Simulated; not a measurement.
Species: the astatine ion At2+. Configuration: [Hg] 6p3 (the NIST ground configuration).

Method: scalar-relativistic Kohn-Sham, PBE, spin-polarised, spherical densities, point nucleus; open shells are filled with parallel spins first (spin-orbit coupling, left out, can overturn this in heavy ions); computed with a radial shooting solver on a logarithmic mesh with Libxc functionals.

Energy parts (eV):
| part | energy |
|---|---|
| total | -622240.56 |
| kinetic | 711395.31 |
| electron-nucleus | -1558112.05 |
| Hartree | 235649.45 |
| exchange-correlation | -11173.26 |

Orbitals (lengths in bohr, moments of r in powers of bohr; <r^-3> diverges for s and p1/2):
orbital  occ.  eigenvalue (eV)   <1/r>  <r^-3>       <r^4>      <r^2>
1s up       1        -95964.10   107.4       -   2.946e-07  0.0003248
1s down     1        -95964.03   107.4       -   2.946e-07  0.0003248
2s up       1        -17412.66   25.25       -  0.00004188   0.004905
2s down     1        -17412.64   25.25       -  0.00004188   0.004905
2p up       3        -14806.63   21.86   34190  0.00003570   0.004237
2p down     3        -14806.58   21.86   34190  0.00003570   0.004237
3s up       1        -4262.935   9.347       -    0.001493    0.03148
3s down     1        -4262.896   9.346       -    0.001493    0.03148
3p up       3        -3523.879   8.373    8043    0.001698    0.03294
3p down     3        -3523.835   8.373    8043    0.001698    0.03294
3d up       5        -2806.099   7.833   952.5    0.001304    0.02731
3d down     5        -2806.058   7.833   952.5    0.001304    0.02731
4s up       1        -1018.677   4.043       -     0.03179     0.1488
4s down     1        -1018.611   4.043       -     0.03179     0.1488
4p up       3        -776.7369   3.612    2019     0.04309     0.1713
4p down     3        -776.6666   3.612    2019     0.04308     0.1713
4d up       5        -507.8083   3.255   213.6     0.05655     0.1903
4d down     5        -507.7290   3.255   213.6     0.05653     0.1903
4f up       7        -213.6126   2.883   44.99     0.08088     0.2071
4f down     7        -213.5237   2.883   45.00     0.08081     0.2070
5s up       1        -205.6284   1.742       -      0.6883     0.6954
5s down     1        -205.4359   1.742       -      0.6874     0.6953
5p up       3        -135.9113   1.498   409.4       1.188     0.9013
5p down     3        -135.7169   1.499   409.6       1.179     0.8991
5d up       5         -58.7188   1.170   30.87       3.358      1.444
5d down     5         -58.2665   1.178   31.29       3.201      1.417
6s up       1         -38.0636  0.6802       -       23.22      3.999
6s down     1         -35.9841  0.6906       -       22.71      3.936
6p up       3         -24.0136  0.5395   51.33       56.26      6.159
6p down     0         -21.6464  0.5386   51.75       59.15      6.266
6d up       0         -10.6943  0.3496   2.512       323.7      14.52
7s up       0         -11.5166  0.2954       -       589.1      20.54

The highest occupied level is 6p up at -24.014 eV. Summed over all electrons, <r^2> = 54.21 bohr^2, which gives a Langevin (diamagnetic) susceptibility term of -42.9 x 10^-6 cm^3/mol. For comparison, the ionisation energy in NIST's Atomic Spectra Database is 26.58 eV (semi-empirical). In exact Kohn-Sham theory the highest level is minus the ionisation energy, but local and semilocal functionals leave it too shallow, through self-interaction and a potential that decays too fast; potentials with the right tail come closer. The density falls to 0.001 e/bohr^3 at r = 4.01 bohr.

Run time: the calculation behind this took 0.35 s on one thread (processor not recorded).
